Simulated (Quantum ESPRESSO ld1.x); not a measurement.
The run below uses ld1.x (Quantum ESPRESSO 7.5).

```
 &input
    atom='Mn',
    iswitch=1,
    rel=1,
    lsd=1,
    dft='PW',
    config='[He] 2s1',
    verbosity='high',
    prefix='ld1',
    max_out_wfc=37,
    file_charge='ld1.rho',
 /
```

Command: `OMP_NUM_THREADS=1 ld1.x < ld1.in > ld1.out`

Output:

```
     Program LD1 v.7.5 starts

     --------------------------- All-electron run ----------------------------

     scalar relativistic calculation

     atomic number is 25.00
     dft =PW   lsd =1 sic =0 latt =0  beta=0.20 tr2=1.0E-14
     Exchange-correlation= PW
                           (   1   4   0   0   0   0   0)
     mesh =1979 r(mesh) =  99.99540 a.u. xmin = -8.00 dx = 0.00800
     1 Ry =  13.60569312 eV, c = 137.03599908

     n l     nl                  e(Ry)          e(Ha)          e(eV)
     1 0     1S 1( 1.00)    -576.479917696    -288.239958848  -7843.4088517
     2 0     2S 1( 1.00)    -135.333788003     -67.666894001  -1841.3099887
     1 0     1S 2( 1.00)    -575.946748410    -287.973374205  -7836.1547141
     2 0     2S 2( 0.00)    -132.942149489     -66.471074745  -1808.7700891

     final scf error:  9.9E-18 reached in  12 iterations

     Etot =   -1363.314334 Ry,    -681.657167 Ha,  -18548.836463 eV
     Total magnetization:    1.00 Bohr mag.

     Ekin =    1384.980936 Ry,     692.490468 Ha,   18843.625599 eV
     Encl =   -2802.594769 Ry,   -1401.297384 Ha,  -38131.244370 eV
     Eh   =      85.943704 Ry,      42.971852 Ha,    1169.323664 eV
     Exc  =     -31.644206 Ry,     -15.822103 Ha,    -430.541356 eV

     normalization and overlap integrals

     s(1S/1S) =  1.000000  <r> =   0.0605  <r2> =    0.0049  r(max) =   0.0397
     s(1S/2S) = -0.003288
     s(2S/2S) =  1.000000  <r> =   0.2500  <r2> =    0.0730  r(max) =   0.2163
     s(1S/1S) =  1.000000  <r> =   0.0605  <r2> =    0.0049  r(max) =   0.0397
     s(1S/2S) = -0.003283
     s(2S/2S) =  1.000000  <r> =   0.2507  <r2> =    0.0735  r(max) =   0.2163

     ------------------------ End of All-electron run ------------------------
```

Run on one thread of a shared host, so times are rough (Intel(R) Xeon(R) Processor @ 2.60GHz): 0.36 s of CPU time, 0.7 s wall, 12 iterations on 1979 mesh points.
